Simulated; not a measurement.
Results of a calculation; reference values are marked as such.
I3+, 50 electrons, occupied as [Kr] 4d10 5s2 5p2. Code: a radial shooting solver on a logarithmic mesh with Libxc functionals. Model: scalar-relativistic Kohn-Sham, exchange-only B88, spin-polarised, spherical densities, point nucleus; open shells are filled with parallel spins first (spin-orbit coupling, left out, can overturn this in heavy ions).

Local quantities along the radius. ELF = 1/(1 + alpha^2) is the electron localisation function; alpha = (tau - tau_W)/tau_unif compares the Pauli kinetic energy density with that of the uniform gas (summed over spins); r v_xc is r times the local exchange-correlation potential of spin up (hartree bohr); 4 pi r^2 rho is in e/bohr; -r V(r) is the screened charge that the Kohn-Sham potential of spin up presents (atomic units). tau is taken from the large components.

| r (bohr) | ELF | alpha | r v_xc | 4 pi r^2 rho | -r V(r) |
|---|---|---|---|---|---|
| 0.001966 | 0.999 | 0.02464 | -0.1404 | 6.139 | 52.51 |
| 0.002644 | 0.999 | 0.02663 | -0.1670 | 9.859 | 52.32 |
| 0.003526 | 0.999 | 0.03000 | -0.2001 | 15.26 | 52.07 |
| 0.004741 | 0.999 | 0.03584 | -0.2420 | 23.16 | 51.73 |
| 0.006323 | 0.998 | 0.04559 | -0.2905 | 33.30 | 51.30 |
| 0.008502 | 0.996 | 0.06378 | -0.3467 | 45.66 | 50.72 |
| 0.01134 | 0.990 | 0.09857 | -0.4041 | 57.68 | 49.98 |
| 0.01524 | 0.970 | 0.1766 | -0.4598 | 66.64 | 49.00 |
| 0.02033 | 0.886 | 0.3581 | -0.5031 | 68.73 | 47.79 |
| 0.02734 | 0.614 | 0.7934 | -0.5316 | 64.17 | 46.24 |
| 0.03646 | 0.343 | 1.383 | -0.5537 | 59.92 | 44.38 |
| 0.04902 | 0.383 | 1.268 | -0.6241 | 65.89 | 42.08 |
| 0.06538 | 0.644 | 0.7435 | -0.7670 | 81.38 | 39.46 |
| 0.0879 | 0.751 | 0.5759 | -0.8732 | 88.90 | 36.28 |
| 0.1172 | 0.554 | 0.8971 | -0.8891 | 75.74 | 32.78 |
| 0.1576 | 0.322 | 1.452 | -0.8873 | 63.12 | 28.81 |
| 0.2102 | 0.573 | 0.8625 | -1.071 | 71.51 | 24.83 |
| 0.2827 | 0.764 | 0.5552 | -1.183 | 69.74 | 20.71 |
| 0.377 | 0.490 | 1.021 | -1.050 | 40.48 | 16.90 |
| 0.5069 | 0.217 | 1.900 | -0.9115 | 24.16 | 13.26 |
| 0.676 | 0.706 | 0.6459 | -1.186 | 28.16 | 10.25 |
| 0.9089 | 0.717 | 0.6277 | -1.164 | 21.66 | 7.547 |
| 1.212 | 0.394 | 1.241 | -0.9702 | 9.983 | 5.726 |
| 1.63 | 0.344 | 1.380 | -0.8902 | 4.557 | 4.666 |
| 2.174 | 0.685 | 0.6789 | -0.8567 | 2.375 | 4.109 |
| 2.923 | 0.635 | 0.7583 | -0.6401 | 0.7310 | 3.685 |
| 3.898 | 0.162 | 2.272 | -0.4049 | 0.10000 | 3.409 |
| 5.241 | 0.004 | 15.65 | -0.2421 | 0.004244 | 3.242 |

On this mesh the ELF has minima near r = 0.042, 0.16, 0.51, 1.4 bohr, which separate the shells, and maxima near 0.088 (0.75), 0.28 (0.76), 0.79 (0.77), 2.5 (0.72).

Timing: the run behind this took 0.29 s of wall time on one thread (processor not recorded).
